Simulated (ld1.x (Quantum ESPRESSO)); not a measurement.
Transferability test, TM potential for hafnium

Hf (Z = 72), norm-conserving Troullier–Martins (Kleinman–Bylander form), made with ld1.x (Quantum ESPRESSO) 7.5 (PBE, scalar-relativistic). Core [Kr] 4d10 4f14, reference 5s2 5p6 5d2 6s1 6p0 (charge +1). Waves: 5s (bound): rc 1.90 bohr; 5p (bound): rc 2.15 bohr; 5d (bound): rc 2.60 bohr; 5f channel at -0.15 Ry: rc 2.55 bohr. Local part: all-electron potential smoothed inside 1.45 bohr (lloc = -2). Core correction: Bessel-smoothed model core inside 1.50 bohr.

Occupied shells without a wave of their own: 6s. They enter only through the test configuration that unscreens the potential, and ld1.x also counts them in the model core charge.

Energies are relative to the spin-unpolarised reference configuration 5s2 5p6 5d2 6s1 6p0; without spin polarisation the order of configurations can differ from experiment.

ld1.x takes every shell without a wave as core, so the model core holds the 6s electrons as well and exchange and correlation see them twice. This cancels in the reference configuration, but the file is broken for other ones, and its errors say nothing about a proper core correction.

```
valence configuration  charge  ΔE all-electron (eV)  error AE − PS (meV)
  5s2 5p6 5d2 6s2 6p0       0                -7.976                 +247
  5s2 5p6 5d2 6s0 6p0      +2                14.180                 -635
  5s2 5p6 5d1 6s0 6p0      +3                35.974                -1026
  5s1 5p6 5d2 6s2 6p0      +1                65.110                 +190
  5s2 5p6 5d3 6s1 6p0       0                -5.383                  -55
  5s2 5p5 5d2 6s2 6p0      +1                33.045                 +385
  5s2 5p6 5d2 6s1 6p1       0                -4.150                  -44
```

Levels in the configuration 5s1 5p6 5d2 6s2 6p0:

```tsv
level	all-electron (eV)	pseudo (eV)
5s	-79.724	-80.078
5p	-47.562	-47.608
5d	-12.129	-11.854
6s	-12.356	-12.822
```

The potential misses its own reference levels by up to 0.4 eV.

The calculation behind this took 2.3 s of wall time on one thread (processor not recorded).
